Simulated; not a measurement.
NbCl2Me3 (C3H9Cl2Nb). The state is a triplet with charge 0. Geometry r2SCAN-D4/def2-SVP, that of the neutral singlet.

Cartesian coordinates in Å:
```
Nb 0.0033 -0.0099 -0.0040
Cl 0.7102 -2.1354 -0.6624
Cl -0.7022 2.1165 0.6567
C -0.7985 0.3435 -1.9605
H -1.8658 0.0550 -1.9054
H -0.3029 -0.2754 -2.7243
H -0.7350 1.4066 -2.2406
C 2.0265 0.5413 0.4427
H 2.0785 1.2254 1.3045
H 2.3998 1.0732 -0.4534
H 2.6622 -0.3389 0.6244
C -1.2273 -0.8869 1.5167
H -0.5904 -0.9568 2.4193
H -1.5573 -1.8997 1.2377
H -2.1012 -0.2586 1.7486
```

In the def2 sets Nb takes a core potential; there is no spin–orbit coupling. At PBE-D4/def2-TZVP the gap within one spin of the charge 0 triplet nearly closes, so an electron or hole may be smeared out by delocalisation error. At PBE0-D4/def2-TZVP a singlet of charge 0 lies 3.15 eV below the triplet at the same geometry.

Question: Estimate the α-spin orbital energies around the gap (eV) with PBE-D4/def2-TZVP, r2SCAN-D4/def2-TZVP, PBE0-D4/def2-TZVP.

Answer: 
| orbital | PBE-D4/def2-TZVP | r2SCAN-D4/def2-TZVP | PBE0-D4/def2-TZVP |
| --- | --- | --- | --- |
| HOMO−5 | -7.72 | -7.98 | -8.94 |
| HOMO−4 | -7.68 | -7.93 | -8.88 |
| HOMO−3 | -7.67 | -7.90 | -8.86 |
| HOMO−2 | -7.37 | -7.69 | -8.65 |
| HOMO−1 | -7.04 | -7.30 | -8.22 |
| HOMO | -3.68 | -4.04 | -5.21 |
| LUMO | -3.42 | -3.29 | -2.44 |
| LUMO+1 | -2.01 | -1.95 | -1.32 |
| LUMO+2 | -2.00 | -1.95 | -1.26 |
| LUMO+3 | -0.58 | -0.04 | 0.00 |
| LUMO+4 | 0.20 | 0.73 | 0.74 |
| LUMO+5 | 0.21 | 0.89 | 0.77 |
| β HOMO | -6.78 | -7.03 | -7.92 |
| β LUMO | -6.76 | -6.78 | -6.22 |

Wall times with 15 atoms in the input: PBE-D4/def2-TZVP single point, 26 s; PBE0-D4/def2-TZVP single point, 52 s; r2SCAN-D4/def2-TZVP single point, 54 s. They ran on 2 threads of AMD EPYC 7R13. Launch command: `dft run in.yaml --threads 2 --pin off --events-out ev --progress --plain --max-ram 32768MiB --backend cpu`. This isn't a like-for-like benchmark. The hosts were shared, and the program was a development build.
